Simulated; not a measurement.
A nudged elastic band was laid between two geometries of C3H5Si (9 atoms, charge 1, multiplicity 1).

Theory: UKS PBE-D4/def2-SVP.

```yaml
movable_images: 5
climbing_image: yes
spring: 5.0 eV/Å²
optimiser: quadratic models (default)
start_path: through a guess of the saddle point
force_threshold: 0.05 eV/Å
iteration_limit: 60
end_points: relaxed
```

Initial state:

```xyz
9
Properties=species:S:1:pos:R:3
C 0.212 1.619 -2.135
C 0.361 1.002 -1.076
Si 0.588 0.125 0.445
C -0.589 -1.146 1.034
H 0.079 2.164 -3.069
H 1.798 0.478 1.238
H -1.425 -1.308 0.328
H -0.040 -2.100 1.206
H -0.985 -0.836 2.029
```

Final state:

```xyz
9
Properties=species:S:1:pos:R:3
C 0.358 1.004 -1.077
C 0.205 1.633 -2.128
Si 0.594 0.111 0.433
C -0.587 -1.150 1.034
H 0.071 2.189 -3.055
H 1.818 0.447 1.213
H -1.400 -1.350 0.310
H -0.037 -2.088 1.271
H -1.022 -0.796 1.998
```

**Question.** Which bonds break or form, and what moves?

**Answer.** Bonds broken: C1–H5, C2–Si3. Bonds formed: C1–Si3, C2–H5.  The two ends are copies of one structure, up to a mirror image or an exchange of like atoms.

**Question.** Give the energies along the band, and the barrier.

**Answer.** The forces met the threshold. The highest image is number 2 of 0 to 6, 2.43 eV above the ends, which have the same energy within 2 meV. Neighbouring images differ by up to 2.0 eV, so the band resolves the path poorly. A vibrational analysis at the climbing image gives one clearly imaginary mode, 888i cm⁻¹: a first-order saddle point. The orbitals were unrestricted but ended closed-shell.

```
image  path coordinate (Å)  energy (eV)  C1–H5 (Å)  C2–Si3 (Å)  C1–Si3 (Å)
    0                 0.00         0.00       1.09        1.77        3.00
    1                 1.02         0.44       1.07        1.75        2.94
    2                 2.04         2.43       1.28        1.80        3.08
    3                 3.14         2.07       2.22        1.84        2.48
    4                 4.24         0.92       2.33        2.43        1.80
    5                 5.34         0.15       2.32        2.92        1.76
    6                 6.44         0.00       2.32        3.00        1.77
```

**Question.** What is the geometry of the highest image?

**Answer.** 
```xyz
9
Properties=species:S:1:pos:R:3
C 0.570 1.930 -2.185
C 0.490 1.150 -1.155
Si 0.638 0.199 0.360
C -0.599 -1.042 0.885
H -0.447 1.156 -2.121
H 1.865 0.529 1.139
H -1.426 -1.160 0.159
H -0.085 -2.018 1.039
H -1.007 -0.744 1.878
```

Time of the run: 2 min on 2 threads of Intel(R) Xeon(R) 6975P-C (Granite Rapids), with other jobs on the host, peak memory 0.2 GiB.
